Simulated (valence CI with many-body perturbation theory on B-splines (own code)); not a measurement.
# E1 transitions of Cn⁹⁺

Calculated by relativistic CI+MBPT: three valence electrons over a frozen Dirac-Fock core [Rn] 5f14, a basis of 9 s, 9 p, 10 d, 8 f, 5 g, 3 h, 1 i functions for each j, with the one-electron correlation potential Σ1, the two-electron term Σ2, the three-electron term Σ3, Breit, model QED; selected CI, second order for the rest, scaled by the run's own slope (own B-spline code, finite nucleus).

No measured levels were compared; by estimate terms of the open shell hold to 2 to 4 % of their energy, and close levels can change places. Core correlation moves these levels by up to 14000 cm⁻¹, and in measured spectra 5 to 20 % of such shifts remained as error; rates that hang on mixing are uncertain with them. The list stops below the first excitations out of the core. The start configuration was taken from a lighter ion of the sequence.

Lines 51 to 100 of 201 in falling wavelength, among levels below 313580 cm⁻¹, chosen from the strongest by gf and those to the six lowest levels. Wavelengths and rates use the calculated energies, so an error of 2000 cm⁻¹ moves a line at 93.18 nm by 1.9 % and its rate by three times that or more. Electric multipoles are in the length gauge, E1 and E2 with the static RPA response of the core. Weak lines are less certain than strong ones. Lines between different terms over intervals too small for the method are left out, as are lines whose strength nearly cancels. The highest levels of a list are the least certain.

Levels are named by their leading jj configuration (3d3/2^4 stands for four electrons in 3d with j = 3/2), which in mixed levels can hold well under half, so a name can repeat and another be missing. Letters in brackets count levels of one name in rising energy.

```csv
λ vac (nm),Upper,Lower,A (s⁻¹),log gf,Branch %
93.18,(6d3/2 6d5/2 7p1/2) J=3/2 [a],(6d3/2 6d5/2 7s) J=5/2 [b],7.47e+08,-0.41,6.0
92.08,(6d3/2 6d5/2 7p1/2) J=7/2 [a],(6d3/2 6d5/2 7s) J=5/2 [a],5.78e+08,-0.23,6.3
91.47,(6d3/2^2 7p1/2) J=5/2,(6d3/2^2 7s) J=3/2,1.01e+09,-0.12,22.9
91.28,(6d3/2 6d5/2 7p1/2) J=5/2 [a],(6d3/2 6d5/2 7s) J=5/2 [a],5.13e+08,-0.42,4.0
91.14,(6d3/2 6d5/2 7p1/2) J=7/2 [b],(6d3/2 6d5/2 7s) J=7/2 [b],5.87e+08,-0.23,3.0
90.55,(6d3/2^2 7p1/2) J=1/2,(6d3/2^2 7s) J=1/2,1.78e+09,-0.36,12.4
90.22,(6d3/2 6d5/2 7p1/2) J=3/2 [b],(6d3/2 6d5/2 7s) J=3/2 [b],4.23e+08,-0.69,2.4
89.69,(6d3/2 6d5/2 7p1/2) J=3/2 [a],(6d3/2 6d5/2 7s) J=3/2 [a],4.36e+08,-0.68,3.5
88.88,(6d3/2 6d5/2 7p1/2) J=5/2 [b],(6d3/2 6d5/2 7s) J=5/2 [b],6.77e+08,-0.32,3.7
88.79,(6d3/2 6d5/2 7p1/2) J=9/2,(6d3/2 6d5/2 7s) J=9/2,9.15e+08,0.03,8.4
88.23,(6d3/2^2 7p1/2) J=3/2,(6d3/2^2 7s) J=5/2,1.47e+09,-0.16,8.6
87.87,(6d3/2 6d5/2 7p1/2) J=7/2 [a],(6d3/2 6d5/2 7s) J=7/2 [a],9.03e+08,-0.08,9.8
87.85,(6d3/2 6d5/2 7p1/2) J=1/2,(6d3/2 6d5/2 7s) J=3/2 [a],1.18e+09,-0.56,8.8
87.14,(6d3/2 6d5/2 7p1/2) J=5/2 [a],(6d3/2 6d5/2 7s) J=7/2 [a],1.25e+09,-0.07,9.7
85.98,(6d3/2 6d5/2 7p1/2) J=7/2 [b],(6d3/2 6d5/2 7s) J=5/2 [b],3.38e+06,-2.52,0.0
85.80,(6d3/2 6d5/2 7p1/2) J=3/2 [a],(6d3/2 6d5/2 7s) J=5/2 [a],4.64e+08,-0.69,3.7
85.70,(6d3/2 6d5/2 7p1/2) J=5/2 [b],(6d3/2 6d5/2 7s) J=3/2 [a],3.84e+08,-0.60,2.1
85.60,(6d3/2^2 7p1/2) J=5/2,(6d5/2^3) J=3/2,1.17e+07,-2.11,0.3
85.41,(6d3/2 6d5/2 7p1/2) J=3/2 [b],(6d3/2 6d5/2 7s) J=5/2 [b],1.91e+08,-1.08,1.1
85.26,(6d3/2 6d5/2 7p1/2) J=7/2 [b],(6d3/2 6d5/2 7s) J=9/2,1.47e+09,0.11,7.6
85.17,(6d3/2^2 7p1/2) J=3/2,(6d5/2^3) J=5/2,1.82e+07,-2.10,0.1
83.61,(6d3/2^2 7p1/2) J=3/2,(6d3/2^2 7s) J=3/2,5.04e+08,-0.67,3.0
82.47,(6d3/2 6d5/2 7p1/2) J=3/2 [b],(6d3/2 6d5/2 7s) J=3/2 [a],7.11e+08,-0.54,4.0
82.15,(6d3/2 6d5/2 7p1/2) J=5/2 [b],(6d3/2 6d5/2 7s) J=5/2 [a],1.47e+08,-1.05,0.8
79.66,(6d3/2 6d5/2 7p1/2) J=7/2 [b],(6d3/2 6d5/2 7s) J=5/2 [a],5.39e+07,-1.39,0.3
79.32,(6d3/2 6d5/2 7p1/2) J=9/2,(6d3/2 6d5/2 7s) J=7/2 [a],1.10e+08,-0.98,1.0
79.17,(6d3/2 6d5/2 7p1/2) J=3/2 [b],(6d3/2 6d5/2 7s) J=5/2 [a],2.59e+08,-1.01,1.4
78.78,(6d3/2 6d5/2 7p1/2) J=5/2 [b],(6d3/2 6d5/2 7s) J=7/2 [a],3.71e+08,-0.68,2.0
78.67,(6d3/2^2 7p1/2) J=3/2,(6d5/2^3) J=3/2,1.15e+07,-2.37,0.1
76.49,(6d3/2 6d5/2 7p1/2) J=7/2 [b],(6d3/2 6d5/2 7s) J=7/2 [a],2.76e+06,-2.71,0.0
74.62,(6d3/2^2 7p1/2) J=1/2,(6d3/2^2 7s) J=3/2,3.01e+07,-2.30,0.2
73.44,(6d3/2 6d5/2 7p1/2) J=3/2 [a],(6d3/2^2 7s) J=1/2,4.86e+07,-1.80,0.4
72.78,(6d3/2^2 7p1/2) J=5/2,(6d3/2 6d5/2^2) J=3/2 [b],1.05e+06,-3.30,0.0
72.21,(6d3/2 6d5/2 7p1/2) J=1/2,(6d3/2^2 7s) J=1/2,4.09e+07,-2.19,0.3
70.66,(6d3/2^2 7p1/2) J=1/2,(6d5/2^3) J=3/2,2.90e+06,-3.36,0.0
68.71,(6d3/2 6d5/2 7p1/2) J=7/2 [a],(6d3/2^2 7s) J=5/2,2.57e+08,-0.84,2.8
68.53,(6d3/2 6d5/2 7p1/2) J=3/2 [b],(6d3/2^2 7s) J=1/2,1.11e+08,-1.51,0.6
68.27,(6d3/2 6d5/2 7p1/2) J=5/2 [a],(6d3/2^2 7s) J=5/2,7.82e+07,-1.48,0.6
67.71,(6d3/2^2 7p1/2) J=3/2,(6d3/2 6d5/2^2) J=3/2 [b],4.76e+06,-2.88,0.0
66.84,(6d3/2 6d5/2 7p1/2) J=7/2 [a],(6d5/2^3) J=5/2,8.74e+06,-2.33,0.1
66.42,(6d3/2 6d5/2 7p1/2) J=5/2 [a],(6d5/2^3) J=5/2,2.54e+06,-3.00,0.0
65.47,(6d3/2 6d5/2 7p1/2) J=5/2 [a],(6d3/2^2 7s) J=3/2,2.26e+06,-3.06,0.0
65.15,(6d3/2 6d5/2 7p1/2) J=3/2 [a],(6d3/2^2 7s) J=5/2,2.16e+07,-2.26,0.2
64.58,(6d3/2^2 7p1/2) J=5/2,(6d3/2 6d5/2^2) J=5/2 [b],7.14e+07,-1.57,1.6
63.47,(6d3/2 6d5/2 7p1/2) J=3/2 [a],(6d5/2^3) J=5/2,3.91e+07,-2.03,0.3
63.02,(6d3/2 6d5/2 7p1/2) J=5/2 [b],(6d3/2^2 7s) J=5/2,3.60e+07,-1.89,0.2
62.60,(6d3/2 6d5/2 7p1/2) J=3/2 [a],(6d3/2^2 7s) J=3/2,1.54e+07,-2.44,0.1
62.50,(6d3/2^2 7p1/2) J=5/2,(6d3/2 6d5/2^2) J=5/2 [a],6.60e+05,-3.63,0.0
62.40,(6d3/2 6d5/2 7p1/2) J=5/2 [a],(6d5/2^3) J=3/2,5.00e+06,-2.76,0.0
61.70,(6d3/2 6d5/2 7p1/2) J=1/2,(6d3/2^2 7s) J=3/2,1.41e+07,-2.79,0.1
```

**Question.** How does gf follow from A for the line at 85.41 nm?

**Answer.** gf = 1.4992 × (2J+1)_upper × A / σ², with σ = 117082 cm⁻¹ and 2J+1 = 4: gf = 0.0837.

Cost: the run behind this needed 2.6 min of wall time on one thread of Intel Xeon at 2.3 GHz. The host was shared, so the time is rough.
